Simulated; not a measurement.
Values are calculated unless marked as measured or tabulated.
Correlation energies from several functionals, in hartree. Species: Gd3+ [Xe] 4f7; Mc [Rn] 5f14 6d10 7s2 7p3; Rn [Rn]; Cs+ [Xe]. Code: a radial shooting solver on a logarithmic mesh with Libxc functionals. Model: non-relativistic Kohn-Sham, exchange-only B88, spin-polarised, spherical densities, point nucleus. Every spin shell is full or empty, so the densities are truly spherical. Functionals are evaluated on that one density, not self-consistently.

functional,Gd3+,Mc,Rn,Cs+
PW92,-6.1708,-12.515,-8.9890,-5.2389
VWN5,-6.1973,-12.562,-9.0245,-5.2612
PZ,-6.1636,-12.532,-8.9994,-5.2397
Wigner,-3.2264,-6.1762,-4.6449,-2.8919
Chachiyo,-6.0888,-12.392,-8.8924,-5.1717
PBE,-3.5179,-7.6150,-5.3203,-2.9468
PBEsol,-3.9607,-8.4574,-5.9495,-3.3293
LYP,-3.2243,-6.3885,-4.6671,-2.7708
P86,-3.9706,-8.5129,-5.9799,-3.3421
PW91,-3.7938,-8.1333,-5.7032,-3.1817
AM05,-5.7838,-11.882,-8.4785,-4.8874
OP (B88),-3.1512,-6.3036,-4.5769,-2.6939
SCAN,-3.5441,-7.6669,-5.3439,-2.9363
r2SCAN,-3.5610,-7.6688,-5.3641,-2.9554
Tao-Mo,-3.4233,-7.4816,-5.2011,-2.8491

Timing: 4 timed runs behind this took 0.31 to 0.54 s of wall time each, on one thread (processor not recorded).
